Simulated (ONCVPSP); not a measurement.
**Wu-Cohen ONCV dataset for B (Z = 5), scalar-relativistic all-electron reference.**

The input file (ONCVPSP 4.0.1):

```
# ATOM AND REFERENCE CONFIGURATION
# atsym  z   nc   nv     iexc    psfile
  B 5.00    1    2  -118130      upf
#
#   n    l    f
    1    0    2.00
    2    0    1.75
    2    1    1.25
#
# PSEUDOPOTENTIAL AND OPTIMIZATION
# lmax
    2
#
#   l,   rc,      ep,       ncon, nbas, qcut
    0    0.40    0.00    4    8   18.10
    1    3.85    0.00    5    9    4.30
    2    3.35    0.03    4    9    3.40
#
# LOCAL POTENTIAL
# lloc, lpopt,  rc(5),   dvloc0
    4    2    0.35    0.00
#
# VANDERBILT-KLEINMAN-BYLANDER PROJECTORs
# l, nproj, debl
    0    2    3.00
    1    2    3.20
    2    2    2.50
#
# MODEL CORE CHARGE
# icmod, fcfact, rcfact
    1    0.30    0.00
#
# LOG DERIVATIVE ANALYSIS
# epsh1, epsh2, depsh
   -2.00    5.00    0.02
#
# OUTPUT GRID
# rlmax, drl
    6.00    0.01
#
# TEST CONFIGURATIONS
# ncnf
    4
# nvcnf
#   n    l    f
    2
    2    0    2.00
    2    1    1.00
#
    2
    2    0    2.00
    2    1    0.00
#
    2
    2    0    1.00
    2    1    0.00
#
    2
    2    0    2.00
    2    1    0.50
#
```

Command:

```bash
oncvpsp.x < B.dat > B.out
```

Output (shortened: citation, most of the input echo, consistency checks and plot data are left out):

```
[... start of the log left out ...]
         0.00100     0.02721        0.16
         0.00010     0.00272        0.61
         0.00001     0.00027        1.78

Calculating optimized projector #   2

 for l=   2

    Fraction of norm inside rc  0.280687
    Optimizing pswf for qcut=   3.41 a_B^-1,  ecut=   5.80 Ha
    Residual kinetic energy error=  3.46D-03 Ha

    Energy error per electron        Cutoff
         Ha          eV             Ha
         0.01000     0.27211        5.32
         0.00100     0.02721       11.82
         0.00010     0.00272       32.32
         0.00001     0.00027       37.43

Construct Vanderbilt / Kleinmman-Bylander projectors

B matrix Hermiticity error, ll=   0
   1   2    6.4099E-05

  Orthonormal projector coefficients -1.4717E+02 -2.1155E+01

B matrix Hermiticity error, ll=   1
   1   2    3.2561E-05

  Orthonormal projector coefficients  9.5025E+00 -6.2347E-01

B matrix Hermiticity error, ll=   2
   1   2   -1.4257E-06

  Orthonormal projector coefficients  2.9642E+00 -3.9315E-01
oncvpsp: lschvkbb ERROR   1   0 100
```

The run stopped because the bound-state solver with the separable projectors failed.

The run took about 2.4 s on one core of a shared server CPU.
